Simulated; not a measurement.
Results of a calculation; reference values are marked as such.
Mo V, 38 electrons, occupied as [Kr] 4d2.

Level of theory: Dirac Kohn-Sham, LDA (Slater exchange, VWN5 correlation), spin-unpolarised, spherical densities, finite nucleus; open shells fill j = l - 1/2 first; Fermi nuclear charge, rms radius 4.4091 fm (a radial shooting solver on a logarithmic mesh with Libxc functionals).

Energy parts (hartree):
part                       energy
total                 -4041.68469
kinetic                4189.82977
electron-nucleus      -9702.13681
Hartree                1588.57719
exchange-correlation   -117.95483

Orbitals (lengths in bohr, moments of r in powers of bohr; r(max) is where P^2 peaks):
| orbital | occ. | eigenvalue (hartree) | r(max) | small-component weight |
|---|---|---|---|---|
| 1s1/2 | 2 | -728.8772 | 0.02290 | 2.34e-02 |
| 2s1/2 | 2 | -104.5043 | 0.1299 | 4.80e-03 |
| 2p1/2 | 2 | -96.35078 | 0.1009 | 4.81e-03 |
| 2p3/2 | 4 | -92.44169 | 0.1048 | 4.65e-03 |
| 3s1/2 | 2 | -19.25164 | 0.3842 | 1.28e-03 |
| 3p1/2 | 2 | -16.14732 | 0.3711 | 1.23e-03 |
| 3p3/2 | 4 | -15.50237 | 0.3805 | 1.19e-03 |
| 3d3/2 | 4 | -9.99385 | 0.3202 | 1.07e-03 |
| 3d5/2 | 6 | -9.87150 | 0.3229 | 1.06e-03 |
| 4s1/2 | 2 | -4.08844 | 0.9813 | 3.03e-04 |
| 4p1/2 | 2 | -3.18041 | 1.041 | 2.61e-04 |
| 4p3/2 | 4 | -3.08077 | 1.065 | 2.51e-04 |
| 4d3/2 | 2 | -1.71398 | 1.271 | 1.60e-04 |
| 4d5/2 | 0 | -1.70192 | 1.280 | 1.59e-04 |

The highest occupied level is 4d3/2 at -46.640 eV. The electron density at the nucleus is 9.046e+04 e/bohr^3.

Time and hardware: the calculation behind this took 0.14 s on one thread (processor not recorded).
